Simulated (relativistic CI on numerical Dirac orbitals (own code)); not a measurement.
**No⁶⁷⁺: q coefficients and field-shift factors**

Method of calculation: Dirac-Coulomb-Breit CI, orbitals from a KLI potential per configuration, derivatives by finite differences, unscaled Slater integrals, QED left out (own radial code, finite nucleus).

Configurations in the expansion (outside the closed core [Ar] 3d10): 4s2 4p5, 4s2 4p4 4d, 4s 4p6, 4s2 4p4 4f, 4s 4p5 4d, 4s 4p5 4f. Double excitations out of closed p, d and f shells are left out; levels of such configurations are missing from the list, as are those of other unlisted configurations, and high levels can miss mixing partners.

With x = (α/α₀)² − 1 an excitation energy changes as ω = ω₀ + qx; K = 2q/ω₀ is the relative enhancement. Terms are leading LS components, so labels can repeat. The field-shift factor is F = δν/δ⟨r²⟩ for the transition from the lowest level.

Lowest level 4s2 4p5 2P°_3/2.

```csv
Level,ω₀ (cm⁻¹),q (cm⁻¹),K,F (GHz/fm²)
4s2 4p4 4d 4D_3/2,2058559,173800,0.169,173
4s2 4p4 4d 4D_5/2,2103858,184600,0.176,173
4s2 4p4 4d 4P_1/2,2109770,184400,0.175,139
4s2 4p4 4d 2F_7/2,2118634,172400,0.163,167
4s2 4p4 4d 2D_3/2,2236597,183600,0.164,176
4s2 4p4 4d 2F_7/2,2907933,1.056e+06,0.726,287
4s2 4p4 4d 4F_9/2,2917759,1.054e+06,0.723,284
4s2 4p4 4d 2P_1/2,2986999,1.079e+06,0.722,160
4s2 4p4 4d 2D_5/2,3094467,1.061e+06,0.686,302
4s2 4p4 4d 2P_3/2,3174780,1.077e+06,0.679,287
4s2 4p4 4d 2D_5/2,3219162,1.082e+06,0.672,270
4s2 4p5 2P°_1/2,4359960,6.673e+06,3.06,-6470
4s2 4p4 4f 2F°_5/2,5357027,1.097e+06,0.41,347
4s2 4p4 4f 4D°_3/2,5382488,1.098e+06,0.408,357
4s2 4p4 4f 4F°_7/2,5402366,1.097e+06,0.406,430
4s2 4p4 4f 4D°_1/2,5412246,1.118e+06,0.413,361
4s2 4p4 4f 2G°_9/2,5416269,1.072e+06,0.396,508
4s2 4p4 4f 2F°_5/2,5541091,1.1e+06,0.397,459
4s2 4p4 4f 2G°_9/2,5641978,1.33e+06,0.471,502
4s2 4p4 4f 4G°_11/2,5654142,1.318e+06,0.466,554
4s2 4p4 4f 2D°_3/2,5696498,1.34e+06,0.47,468
4s2 4p4 4f 2F°_7/2,5727102,1.327e+06,0.463,514
4s2 4p4 4f 2D°_5/2,5758323,1.327e+06,0.461,509
```

At this charge energies of transitions that change n are usually good to better than 1 %, and those within a shell (Δn = 0) to a few per cent.
